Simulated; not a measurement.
`[OH][Al]([Cl])[O][SiH3]` and `C[CH2][Al]([OH])[Cl]` differ in one atom or group.

PBE0-D4/def2-TZVP geometries, multiplicity 1. Each molecule was computed in one conformer, which needn't be the lowest.

| property | `[OH][Al]([Cl])[O][SiH3]` |
| --- | --- |
| HOMO energy (ωB97M-V/def2-TZVPP) / eV | -11.19 |
| HOMO energy (PBE0/def2-TZVPP) / eV | -8.90 |
| LUMO energy (ωB97M-V/def2-TZVPP) / eV | 0.72 |
| size of the dipole moment (PBE/def2-TZVPP) / D | 1.87 |
| LUMO energy (PBE/def2-TZVPP) / eV | -1.76 |
| HOMO energy (PBE/def2-TZVPP) / eV | -7.44 |

**Question.** Give the same properties after the change, and the shifts. (Best estimate.)

**Answer.** Computed: 
```csv
property,`C[CH2][Al]([OH])[Cl]`,shift
HOMO energy (ωB97M-V/def2-TZVPP) / eV,-10.36,0.83
HOMO energy (PBE0/def2-TZVPP) / eV,-8.13,0.77
LUMO energy (ωB97M-V/def2-TZVPP) / eV,1.28,0.56
size of the dipole moment (PBE/def2-TZVPP) / D,0.79,-1.08
LUMO energy (PBE/def2-TZVPP) / eV,-1.07,0.69
HOMO energy (PBE/def2-TZVPP) / eV,-6.85,0.59
```

With PBE0 the HOMO rises by 0.77 eV and the LUMO rises by 0.64 eV, so the gap narrows by about 0.13 eV. PBE moves the HOMO by 0.59 eV and ωB97M-V by 0.83 eV. Dipoles are sizes alone; their direction can turn.

Positive LUMOs are unbound, so they and the gaps depend on the basis.

Wall times of runs on species here (9 to 11 atoms): PBE0-D4/def2-TZVPP single point (2 runs), 2.9 to 3 s each; B97M-V/def2-TZVPP single point (2 runs), 7 to 9 s each; PBE0-D4/def2-TZVP relaxation (2 runs), 21 to 62 s each; PBE0-D4/def2-TZVP vibrational analysis (2 runs), 1.9 to 2.5 min each. They ran on 4 threads of Arm Neoverse V1 or Arm Neoverse V2. The hosts were shared, so the times are rough. The program was a development build.
